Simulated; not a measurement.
Reactions of `C#[C][Al]([F])[F]`.

Program: an electronic-structure code. Geometries: PBE0-D4/def2-TZVP. ΔE: electronic, gas phase. CBS: MP2 limit from def2 TZ/QZ plus the TZ coupled-cluster correction, frozen cores. This one scheme is used for every species, atoms too. DFT in def2-TZVPP. Open shells (•) are unrestricted, without spin–orbit coupling. Spin–orbit coupling would lower the free atoms: a little for Al, C, F. Bonds to Ge are less sure, by a few kJ/mol each and by 10 to 20 or more in all where they break to atoms, as the def2 sets lack core-valence functions. Scalar relativity is left out up to krypton. One conformer a species, not always the lowest. Close contacts that the SMILES don't draw, and that count in the energies: H···Al 1.92 Å in `B[S][Al]([F])[F]`.

```csv
reaction,ωB97M-V (eV),MP2/CBS(def2) (eV),HF/CBS(def2) (eV),PBE0-D4 (eV),CCSD(T)/CBS(def2) (eV)
`C#[C][Al]([F])[F]` + CH₄ → `C#[C][Al]([CH3])[F]` + H–F,1.86,1.89,2.09,1.79,1.87
`C#[C][Al]([F])[F]` + `N=C=O` → `O=C=[N][Al]([F])[F]` + `C#C`,-0.77,-0.79,-0.95,-0.74,-0.78
`C#[C][Al]([F])[F]` + `C=C[CH2][GeH2][F]` → `C=C[CH2][Al]([F])[F]` + `C#[C][GeH2][F]`,0.31,0.38,0.46,0.29,0.39
`C#[C][Al]([F])[F]` + `O[SiH2][AlH2]` → `[OH][Al]([F])[F]` + `C#C[SiH2][AlH2]`,-0.33,-0.39,-0.25,-0.37,-0.35
`C#[C][Al]([F])[F]` + CH₃SH → `C[S][Al]([F])[F]` + `C#C`,-0.44,-0.46,-0.36,-0.47,-0.44
`C#[C][Al]([F])[F]` + `BS` → `B[S][Al]([F])[F]` + `C#C`,-0.45,-0.52,-0.21,-0.51,-0.49
`C#[C][Al]([F])[F]` + HCl → `C#[C][Al]([F])[Cl]` + H–F,0.23,0.18,0.28,0.16,0.21
`C#[C][Al]([F])[F]` + NH₃ → `C#[C][Al]([NH2])[F]` + H–F,0.89,0.88,1.00,0.85,0.88
`C#[C][Al]([F])[F]` + `COC(=O)O` → `C#COC(=O)OC` + `[F][AlH][F]`,1.83,1.96,1.92,1.77,1.93
`C#[C][Al]([F])[F]` → Al• + 2 C• + 2 F• + H•,28.64,30.21,21.25,28.44,28.81
```

Largest T1 diagnostic: 0.018, for Al•.

Wall times of runs on species here (2 to 12 atoms): PBE0-D4/def2-TZVPP single point (24 runs), 0.15 to 7.5 s each; wB97M-V/def2-TZVPP single point (24 runs), 0.55 to 27 s each; PBE0-D4/def2-TZVP relaxation (24 runs), 0.65 s to 2.5 min each; PBE0-D4/def2-TZVP vibrational analysis (24 runs), 1.2 s to 4.4 min each. They ran on 2 to 4 threads of various AMD EPYC, Arm Neoverse and Intel Xeon processors (where recorded). Some hosts were shared, so the times are rough. The program was a development build.
